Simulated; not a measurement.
Reactions of C$_{2}$H$_{8}$BFSi, SMILES `B[SiH](F)CC`.

Gas-phase electronic energies from the program, PBE0-D4/def2-TZVP geometries. CCSD(T)/CBS adds triple-zeta CCSD(T) − MP2 to the extrapolated MP2 energy (def2 sets, frozen cores). This one scheme is used for every species. DFT in def2-TZVPP. def2 core potentials past Kr. For Br, Ga, I, In, Se outer-core shells are correlated without core-valence functions, which leaves a few kJ/mol of doubt a bond. Scalar relativity is left out up to krypton. One conformer a species, not always the lowest. Close contacts that the SMILES don't draw, and that count in the energies: Se···B 2.25 Å in `B[SiH](F)[SeH]`; S···B 2.09 Å in `B[SiH](F)[S][InH2]`; I···B 2.62 Å in `B[SiH](F)I`.

```
                                                                        reaction  CCSD/CBS(def2) (kJ/mol)  B2PLYP (kJ/mol)  PBE-D4 (kJ/mol)  ωB97M-V (kJ/mol)
                                    `B[SiH](F)CC` + CH₃OH → `B[SiH](F)OC` + `CC`                     -116             -120             -102              -113
   `B[SiH](F)CC` + `[F][Ga]([F])[SeH]` → `B[SiH](F)[SeH]` + `C[CH2][Ga]([F])[F]`                       20               16              -16                10
                                       `B[SiH](F)CC` + CH₄ → `B[SiH](C)CC` + H–F                      145              154              135               146
                               `B[SiH](F)CC` + `CCCBr` → `CC[SiH](C)F` + `BCCBr`                      -77              -78              -73               -84
                     `B[SiH](F)CC` + `C[S][InH2]` → `B[SiH](F)[S][InH2]` + `CCC`                     -129             -124             -152              -135
                                  `B[SiH](F)CC` + H₂Se → `B[SiH](F)[SeH]` + `CC`                      -80              -89             -117               -91
                        `B[SiH](F)CC` + `BN[SiH3]` → `B[SiH2]F` + `BN([SiH3])CC`                       64               64               62                65
                               `B[SiH](F)CC` + `CNCOC` → `BNCOC` + `CC[SiH](C)F`                     -252             -257             -247              -258
`B[SiH](F)CC` + `C=[CH][In]([Cl])[Cl]` → `B[SiH](F)C=C` + `C[CH2][In]([Cl])[Cl]`                       -3               -4               -6                -1
                           `B[SiH](F)CC` + `CC(Cl)I` → `B[SiH](F)I` + `CCC(C)Cl`                     -126             -127             -144              -135
```

Question: Give the CCSD(T)/CBS values in the same order. (Estimate.)

Answer: The calculation gave: -114, 10, 141, -77, -141, -89, 62, -253, -3, -130 kJ/mol.

Largest T1 diagnostic: 0.015, for `B[SiH](F)[S][InH2]`.

Wall-clock times of runs on species here (2 to 16 atoms): PBE-D4/def2-TZVPP single point (28 runs), 0.2 to 8 s each on 2 to 4 threads; PBE0-D4/def2-TZVPP single point (28 runs), 0.15 to 12 s each on 2 to 4 threads; B97M-V/def2-TZVPP single point (21 runs), 0.45 to 36 s each on 2 to 4 threads; PBE0-D4/def2-TZVP relaxation (28 runs), 0.76 s to 1.8 min each on 2 to 4 threads, plus one NVIDIA H100 GPU for one of the runs; PBE0-D4/def2-TZVP vibrational analysis (20 runs), 1.2 s to 7.2 min each on 2 to 4 threads, plus one NVIDIA H100 GPU for one of the runs; CCSD(T)/def2-TZVPP single point (28 runs), 0.25 s to 24 min each on 2 to 4 threads, plus one NVIDIA H100 GPU for 2 of the runs. They ran on various AMD EPYC, Arm Neoverse and Intel Xeon processors (where recorded). Some hosts and some GPUs were shared, so the times are rough. The program was a development build.
